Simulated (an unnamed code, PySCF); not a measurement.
Torsion C1–O2–Ge3–N4 in CH5GeNO (SMILES C[O][Ge][NH2]); at each angle all else is relaxed with GFN2-xTB, and the levels are single points there.
Geometry at 180° (charge 0, multiplicity 1):
```xyz
9

C     -1.7109    -0.0735     0.2871
O     -0.3678     0.2000     0.0027
Ge     1.1135     0.0129     1.0311
N      2.1725     0.6297    -0.2947
H     -2.2973     0.8433     0.1744
H     -1.8596    -0.4580     1.3010
H     -2.0864    -0.8156    -0.4237
H      3.1727     0.7436    -0.2615
H      1.8102     0.9114    -1.1934
```

On the grid 0° to 330°, 300° is the highest and 180° the lowest point at MP2/CBS(cc-pVTZ, cc-pVQZ) + ΔCCSD(T)/cc-pVTZ.

Frozen-core correlation. Filled d and f shells under p-block atoms count as core. CBS: X⁻³ extrapolation of the correlation energy, Hartree–Fock from the larger set.

Codes used: unnamed code (Gaussian orbitals); PySCF for the dispersion terms. Each number belongs to the level named beside it.

PBE/def2-TZVPP gives 28.3 kJ/mol for the energy at 300° less that at 180°.

Problem. Where do these levels fall relative to PBE: PBE-D3(BJ)/def2-TZVPP, r2SCAN/def2-TZVPP, B3LYP/def2-TZVPP, wB97M-V/def2-TZVPP, MP2/CBS(cc-pVTZ, cc-pVQZ), MP2/CBS(cc-pVTZ, cc-pVQZ) + ΔCCSD(T)/cc-pVTZ.

Solution. PBE-D3(BJ)/def2-TZVPP 0.1; r2SCAN/def2-TZVPP 1.2; B3LYP/def2-TZVPP -2.4; wB97M-V/def2-TZVPP -0.8; MP2/CBS(cc-pVTZ, cc-pVQZ) -0.8; MP2/CBS(cc-pVTZ, cc-pVQZ) + ΔCCSD(T)/cc-pVTZ -0.9 kJ/mol. 2 of 6 lie above PBE; the widest gap is to B3LYP/def2-TZVPP.

The unnamed code is a quantum-chemistry and plane-wave program.
